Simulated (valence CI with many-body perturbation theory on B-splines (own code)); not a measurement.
E1 line list for Bk XVI

Computed by configuration interaction combined with many-body perturbation theory (CI+MBPT): four valence electrons over a frozen Dirac-Fock core [Xe] 4f14 5d10, a basis of 7 s, 7 p, 7 d, 7 f, 4 g, 2 h functions for each j, with the one-electron correlation potential Σ1 (screened to all orders), the two-electron term Σ2, the three-electron term Σ3, Breit, model QED; selected single and double excitations, second order for the rest, scaled by the run's own slope (own B-spline code, finite nucleus).

No measured spectrum was set against this ion. As an estimate, terms of the open shell hold to a few per cent of their energy, and close levels can change places; configurations with another count of f electrons can be misplaced by thousands of cm⁻¹. Among the levels kept, up to 290 cm⁻¹ of a level comes from second order outside the variational space, and about a tenth of that is noise between levels of different J, which matters for small intervals.

Lines 151 to 200 of 547 in falling wavelength, among levels below 473530 cm⁻¹, chosen from the strongest by gf and those to the six lowest levels. Wavelengths and rates use the calculated energies, so an error of 2000 cm⁻¹ moves a line at 450.6 Å by 0.9 % and its rate by three times that or more. Electric multipoles are in the length gauge, E1 and E2 with the static RPA response of the core. Weak lines are less certain than strong ones. Lines between different terms over intervals too small for the method are left out, as are lines whose strength nearly cancels. Where a level lies close to another of its J and parity, the split of strength between their lines is uncertain. The highest levels of a list are the least certain.

Levels are named by their leading jj configuration (3d3/2^4 stands for four electrons in 3d with j = 3/2), which in mixed levels can hold well under half, so a name can repeat and another be missing. Letters in brackets count levels of one name in rising energy.

| λ vac (Å) | Upper | Lower | A (s⁻¹) | S (a.u.) |
| --- | --- | --- | --- | --- |
| 450.6 | (5f5/2 6s 6p1/2 6p3/2) J=4 [c] | (5f7/2 6s^2 6p3/2) J=3 | 5.15e+08 | 2.09e-01 |
| 450.3 | (5f5/2 5f7/2 6s 6p1/2) J=3 [c] | (5f5/2 5f7/2 6s^2) J=4 | 1.22e+09 | 3.86e-01 |
| 450.3 | (5f5/2 6s 6p1/2 6p3/2) J=2 [b] | (5f5/2 6s^2 6p3/2) J=3 | 3.81e+08 | 8.59e-02 |
| 450.2 | (5f5/2^2 5f7/2 6s) J=5 [a] | (5f5/2 5f7/2 6s^2) J=4 | 7.55e+07 | 3.74e-02 |
| 450.1 | (5f5/2 5f7/2 6s 6p1/2) J=1 [c] | (5f5/2 5f7/2 6s^2) J=1 | 1.71e+09 | 2.31e-01 |
| 449.7 | (5f7/2^2 6s 6p1/2) J=2 [b] | (5f5/2 5f7/2 6s^2) J=2 | 8.38e+08 | 1.88e-01 |
| 448.9 | (5f7/2 6s 6p1/2 6p3/2) J=3 [b] | (5f7/2 6s^2 6p3/2) J=4 | 7.18e+07 | 2.24e-02 |
| 448.6 | (5f7/2^2 6s 6p1/2) J=4 [a] | (5f5/2 5f7/2 6s^2) J=3 | 9.13e+07 | 3.66e-02 |
| 448.4 | (5f7/2^2 6s 6p1/2) J=5 [b] | (5f7/2^2 6s^2) J=4 | 6.86e+07 | 3.36e-02 |
| 447.3 | (5f5/2 5f7/2 6s 6p1/2) J=3 [c] | (5f5/2 5f7/2 6s^2) J=3 | 7.72e+07 | 2.39e-02 |
| 446.9 | (5f5/2^3 6s) J=1 | (5f5/2 5f7/2 6s^2) J=2 | 1.76e+08 | 2.32e-02 |
| 446.9 | (5f5/2 5f7/2 6s 6p1/2) J=4 [e] | (5f5/2 5f7/2 6s^2) J=5 | 1.85e+08 | 7.34e-02 |
| 446.9 | (5f5/2 5f7/2^2 6s) J=1 [c] | (5f7/2^2 6s^2) J=0 | 2.77e+08 | 3.66e-02 |
| 446.7 | (5f7/2^2 6s 6p1/2) J=3 [a] | (5f7/2^2 6s^2) J=4 | 1.89e+09 | 5.82e-01 |
| 446.2 | (5f5/2 5f7/2 6s 6p1/2) J=5 [d] | (5f7/2^2 6s^2) J=6 | 1.81e+09 | 8.71e-01 |
| 446.1 | (5f5/2 6s 6p1/2 6p3/2) J=3 [c] | (5f5/2 6s^2 6p3/2) J=2 | 8.21e+08 | 2.52e-01 |
| 445.1 | (5f5/2^2 6s 6p3/2) J=4 [b] | (5f7/2 6s^2 6p3/2) J=4 | 1.17e+08 | 4.60e-02 |
| 443.8 | (5f5/2^2 5f7/2 6s) J=1 [a] | (5f7/2^2 6s^2) J=2 | 4.06e+08 | 5.26e-02 |
| 443.7 | (5f5/2^2 6s 6p3/2) J=3 [b] | (5f7/2 6s^2 6p3/2) J=3 | 3.15e+08 | 9.49e-02 |
| 442.8 | (5f5/2^2 6s 6p3/2) J=2 [a] | (5f5/2 6s^2 6p3/2) J=1 | 2.12e+08 | 4.54e-02 |
| 442.7 | (5f5/2 6s 6p1/2^2) J=3 | (5f5/2 6s^2 6p1/2) J=3 | 1.75e+09 | 5.24e-01 |
| 442.5 | (5f5/2^2 5f7/2 6s) J=6 [a] | (5f7/2^2 6s^2) J=6 | 7.02e+08 | 3.90e-01 |
| 442.1 | (5f5/2 6s 6p1/2 6p3/2) J=2 [a] | (6s^2 6p1/2 6p3/2) J=1 | 4.16e+08 | 8.88e-02 |
| 442.1 | (5f5/2^2 5f7/2 6s) J=6 [b] | (5f7/2^2 6s^2) J=6 | 1.09e+09 | 6.05e-01 |
| 441.9 | (5f5/2^2 5f7/2 6s) J=2 [b] | (5f7/2^2 6s^2) J=2 | 4.08e+08 | 8.69e-02 |
| 441.3 | (5f5/2^2 6s 6p1/2) J=3 [a] | (5f7/2 6s^2 6p1/2) J=4 | 1.49e+09 | 4.42e-01 |
| 441.0 | (5f7/2 6s 6p1/2 6p3/2) J=3 [b] | (5f7/2 6s^2 6p3/2) J=3 | 6.65e+08 | 1.97e-01 |
| 440.6 | (5f7/2^2 6s 6p1/2) J=1 [b] | (5f7/2^2 6s^2) J=0 | 1.17e+09 | 1.48e-01 |
| 440.2 | (5f5/2 6s 6p1/2 6p3/2) J=2 [d] | (5f7/2 6s^2 6p3/2) J=3 | 2.09e+08 | 4.40e-02 |
| 439.3 | (5f5/2 5f7/2 6s 6p1/2) J=4 [f] | (5f5/2 5f7/2 6s^2) J=5 | 1.10e+09 | 4.13e-01 |
| 438.8 | (5f5/2^2 6s 6p1/2) J=3 [a] | (5f7/2 6s^2 6p1/2) J=3 | 4.40e+08 | 1.29e-01 |
| 438.5 | (5f5/2 5f7/2 6s 6p1/2) J=3 [d] | (5f5/2 5f7/2 6s^2) J=4 | 5.24e+08 | 1.53e-01 |
| 438.2 | (5f7/2^2 6s 6p1/2) J=3 [a] | (5f5/2 5f7/2 6s^2) J=2 | 9.65e+07 | 2.80e-02 |
| 438.1 | (5f5/2 5f7/2 6s 6p1/2) J=6 [c] | (5f5/2 5f7/2 6s^2) J=5 | 4.18e+07 | 2.25e-02 |
| 437.6 | (5f7/2 6s 6p1/2 6p3/2) J=4 [b] | (5f5/2 6s^2 6p3/2) J=4 | 8.50e+08 | 3.16e-01 |
| 437.2 | (5f5/2 6s 6p1/2 6p3/2) J=2 [c] | (5f5/2 6s^2 6p3/2) J=1 | 2.41e+08 | 4.97e-02 |
| 436.9 | (5f5/2 5f7/2 6s 6p1/2) J=3 [a] | (5f7/2 6s^2 6p1/2) J=4 | 4.79e+07 | 1.38e-02 |
| 436.6 | (5f5/2 5f7/2 6s 6p1/2) J=1 [c] | (5f5/2^2 6s^2) J=0 | 5.18e+08 | 6.39e-02 |
| 436.3 | (5f5/2 5f7/2 6s 6p1/2) J=3 [b] | (5f5/2^2 6s^2) J=2 | 4.47e+08 | 1.28e-01 |
| 436.3 | (5f7/2^2 6s 6p1/2) J=4 [a] | (5f5/2 5f7/2 6s^2) J=5 | 1.00e+08 | 3.70e-02 |
| 435.6 | (5f5/2 5f7/2 6s 6p1/2) J=3 [d] | (5f5/2 5f7/2 6s^2) J=3 | 1.61e+08 | 4.59e-02 |
| 434.7 | (5f5/2^2 5f7/2 6s) J=3 [a] | (5f5/2 5f7/2 6s^2) J=2 | 1.16e+08 | 3.30e-02 |
| 433.6 | (5f7/2 6s 6p1/2 6p3/2) J=2 [b] | (5f7/2 6s^2 6p3/2) J=3 | 3.80e+08 | 7.64e-02 |
| 433.2 | (5f7/2 6s 6p1/2 6p3/2) J=2 [a] | (5f5/2 6s^2 6p3/2) J=3 | 3.93e+08 | 7.89e-02 |
| 433.0 | (5f7/2^2 6s 6p1/2) J=2 [a] | (5f5/2 5f7/2 6s^2) J=3 | 5.51e+08 | 1.10e-01 |
| 432.5 | (5f7/2^2 6s 6p1/2) J=3 [b] | (5f7/2^2 6s^2) J=4 | 4.48e+08 | 1.25e-01 |
| 432.5 | (5f7/2^2 6s 6p1/2) J=2 [c] | (5f5/2 5f7/2 6s^2) J=1 | 3.24e+08 | 6.46e-02 |
| 432.4 | (5f5/2 5f7/2 6s 6p1/2) J=4 [a] | (5f7/2 6s^2 6p1/2) J=4 | 9.72e+07 | 3.49e-02 |
| 432.1 | (5f5/2^2 5f7/2 6s) J=3 [d] | (5f7/2^2 6s^2) J=2 | 1.13e+08 | 3.16e-02 |
| 431.2 | (5f7/2 6s 6p1/2^2) J=3 | (5f7/2 6s^2 6p1/2) J=4 | 1.25e+09 | 3.46e-01 |

Cost: the run behind this needed 5.9 min of wall time on one thread of Intel Xeon at 2.3 GHz. The host was shared with other jobs.
